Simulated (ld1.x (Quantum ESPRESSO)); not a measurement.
revPBE ultrasoft dataset for rhodium (Rh), scalar-relativistic all-electron reference.

- Element: Rh
- Generator: ld1.x (Quantum ESPRESSO) 7.5
- Type: ultrasoft
- Functional: revPBE
- Relativity: scalar-relativistic
- Frozen core: [Kr]
- Valence charge: 9
- Reference configuration: 4d8 5s0 5p0 (charge +1)
- Partial waves: 5s (bound, empty): rcut 1.75, rcutus 2.30 bohr; 5s channel at -0.1 Ry: rcut 1.75, rcutus 2.30 bohr; 5p (bound, empty): rcut 2.75, rcutus 3.80 bohr; 5p channel at -0.1 Ry: rcut 2.75, rcutus 3.80 bohr; 4d (bound): rcut 2.10, rcutus 2.35 bohr; 4d channel at 0.45 Ry: rcut 2.10, rcutus 2.35 bohr
- Local potential: all-electron potential smoothed inside 1.95 bohr (lloc = -1)
- Core correction: a·sin(br)/r model core inside 0.92 bohr
- Augmentation charge: built from norm-conserving waves at rcut, not smoothed further

All-electron outer shells of the reference configuration (revPBE, scalar-relativistic, ld1.x):

| shell | level (eV) | outermost node (bohr) | outermost maximum (bohr) |
| --- | --- | --- | --- |
| 4p | -58.06 | 0.47 | 0.94 |
| 4d | -13.49 | 0.46 | 1.15 |
| 5s | -10.64 | 1.19 | 2.51 |
| 5p | -6.14 | 1.34 | 3.30 |

(1) Is the overlap operator S = 1 + Σ q|β⟩⟨β| positive definite (Bessel basis up to 400 Ry)?

A Bessel basis up to 400 Ry misses an occupied level by 0.28 Ry, so cutoffs and ghosts were not judged.

## Answers

(1) Yes: its lowest eigenvalue is 0.27 (d channel).

Its largest configuration-test error is -423 meV (4d7 5s0 5p0). Test run stopped at test 3 of 7 (negative rho).

Timing: the run behind this needed 1.2 s (wall time) on one thread (processor not recorded).
